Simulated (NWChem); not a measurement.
Molecule: C₃H₄F₂O; SMILES OC1[C@@H](F)[C@@H]1F

```xyz
10

O      1.4163    -1.2500     0.1937
C      0.7588    -0.2010    -0.4341
C     -0.7597    -0.2265    -0.4311
F     -1.4141    -1.2359     0.2071
C     -0.0360     0.7910     0.3960
F     -0.0810     2.1127     0.0453
H      2.2323    -0.8885     0.5871
H      1.2035     0.2003    -1.3697
H     -1.2675     0.1167    -1.3505
H     -0.0338     0.6083     1.4865
```
Atoms are numbered in this order, from 1.

All runs: NWChem. All runs use the structure optimised with PBE-D3(BJ)/def2-SVP. Level: PBE0/def2-SVP with COSMO at NWChem's default radii, gas-phase geometry; the question gives the dielectric constant.

Q: Predict the results for dielectric constant 20.7. Quantities: electrostatic solvation energy (kcal/mol); dipole in solution (D).

A: The electrostatic solvation energy (kcal/mol) comes out as -7.3 and the dipole in solution (D) comes out as 2.32.
